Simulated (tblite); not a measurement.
Species: C8H14N2.
Numbering: `[CH2:1]=[CH:2][C:3]([CH:4]=[CH2:5])=[N:6][NH:7][CH2:8][CH2:9][CH3:10]` (hydrogens: H11, H12 on C1; H13 on C2; H14 on C4; H15, H16 on C5; H17 on N7; H18, H19 on C8; H20, H21 on C9; H22, H23, H24 on C10)

Structure used (GFN2-xTB), in Å, numbered top down from 1:
```
atom  x, y, z in Å
C1    -3.2610    1.8892   -0.5738
C2    -2.1191    1.4048   -1.0547
C3    -1.4362    0.2246   -0.5629
C4    -2.0984   -0.6059    0.4639
C5    -1.5501   -0.9686    1.6146
N6    -0.2897   -0.0199   -1.0961
N7     0.4171   -1.1053   -0.8330
C8     1.7955   -1.1312   -1.2390
C9     2.7547   -0.6517   -0.1407
C10    2.5843    0.8342    0.1478
H11   -3.7834    1.4253    0.2460
H12   -3.7120    2.7761   -0.9842
H13   -1.6080    1.9031   -1.8668
H14   -3.1070   -0.9209    0.2225
H15   -2.0767   -1.5794    2.3297
H16   -0.5653   -0.6393    1.9096
H17    0.1472   -1.7125   -0.0615
H18    2.0491   -2.1567   -1.5274
H19    1.8794   -0.4829   -2.1129
H20    2.5690   -1.2294    0.7690
H21    3.7791   -0.8529   -0.4594
H22    1.5518    1.0576    0.4061
H23    2.8451    1.4221   -0.7288
H24    3.2230    1.1395    0.9731
```

Computed values, GFN2-xTB/tblite, gas phase, harmonic and unscaled. The method is semi-empirical: single wavenumbers can be off by several per cent or more. One conformer, not necessarily the lowest.

Harmonic wavenumbers (cm⁻¹): 33.7, 43.6, 81.8, 101.2, 111.5, 153.7, 204.1, 216.4, 263.9, 308.9, 322.0, 342.5, 421.8, 482.3, 492.4, 561.4, 592.7, 657.4, 724.7, 811.9, 826.0, 868.9, 893.3, 897.8, 932.1, 999.9, 1005.7, 1009.0, 1024.8, 1051.3, 1093.2, 1106.3, 1156.9, 1212.5, 1225.3, 1250.7, 1264.1, 1279.7, 1297.7, 1323.0, 1339.3, 1384.3, 1414.8, 1418.9, 1423.6, 1443.4, 1488.4, 1498.6, 1503.5, 1618.8, 1661.4, 1680.5, 2935.0, 2961.8, 2984.2, 2997.1, 3030.1, 3037.5, 3040.4, 3046.4, 3073.1, 3083.1, 3105.1, 3106.0, 3129.7, 3267.2.

A = 2136, B = 719.4, C = 651.0 MHz; mass 138.116 u (most abundant isotopes); point group C1, symmetry number 1.

Problem. What is the zero-point energy?

Solution. ½Σν̃ = 44659 cm⁻¹ = 534.24 kJ/mol.

Problem. Give the ideal-gas entropy at 298.15 K and 1 bar in the rigid-rotor, harmonic-oscillator model (classical rotation).

Solution. Translation 170.32, rotation 126.16, vibration 164.26: S = 460.7 J/(mol K).

Problem. And Cp and H(298.15 K) − H(0)?

Solution. Cp = 191.49 J/(mol K), of which vibrations give 158.23 (their classical limit is 66 R = 548.8); H(298.15 K) − H(0) = 34.60 kJ/mol without the zero-point energy, 24.68 from vibrations.

Problem. How do the functions run with temperature in this model?

Solution. 
```json
{"T (K)": "150", "S (J/(mol K))": "357.6", "Cp (J/(mol K))": "118.7", "H − H(0) (kJ/mol)": "11.74", "G − H(0) (kJ/mol)": "-41.90", "ln q(vib)": "4.68"}
{"T (K)": "250", "S (J/(mol K))": "429.3", "Cp (J/(mol K))": "166.7", "H − H(0) (kJ/mol)": "25.98", "G − H(0) (kJ/mol)": "-81.34", "ln q(vib)": "8.18"}
{"T (K)": "400", "S (J/(mol K))": "524.3", "Cp (J/(mol K))": "243.4", "H − H(0) (kJ/mol)": "56.78", "G − H(0) (kJ/mol)": "-152.96", "ln q(vib)": "13.16"}
{"T (K)": "600", "S (J/(mol K))": "639.8", "Cp (J/(mol K))": "326.7", "H − H(0) (kJ/mol)": "114.27", "G − H(0) (kJ/mol)": "-269.59", "ln q(vib)": "19.58"}
{"T (K)": "900", "S (J/(mol K))": "789.0", "Cp (J/(mol K))": "408.4", "H − H(0) (kJ/mol)": "225.55", "G − H(0) (kJ/mol)": "-484.59", "ln q(vib)": "28.68"}
```

q(vib) and H(0) count from the zero-point level.

Problem. Blend soft modes into free rotors: weight 1/[1 + (100 cm⁻¹/ν̃)⁴] for the oscillator and the rest for a rotor with moment μB/(μ + B), μ = h/(8π²ν), B = 10⁻⁴⁴ kg m². What vibrational entropy results?

Solution. 147.38 J/(mol K) in place of 164.26, which changes −T·S at 298.15 K by +5.03 kJ/mol.

Problem. What must be added to the electronic energy to get the Gibbs energy at 298.15 K and 1 bar?

Solution. ZPE + [H(298.15 K) − H(0)] − T·S = 534.24 + 34.60 − 137.37 = 431.47 kJ/mol.

Hindered rotation and anharmonicity are outside this model. Other conformers, if any are populated, would add a mixing term that is left out. The structure is chiral; the term R ln 2 for an equal mix with its mirror image is left out.

Hardware: an x86-64 server with one thread, on a shared host. This covers the Hessian and the dipole derivatives.
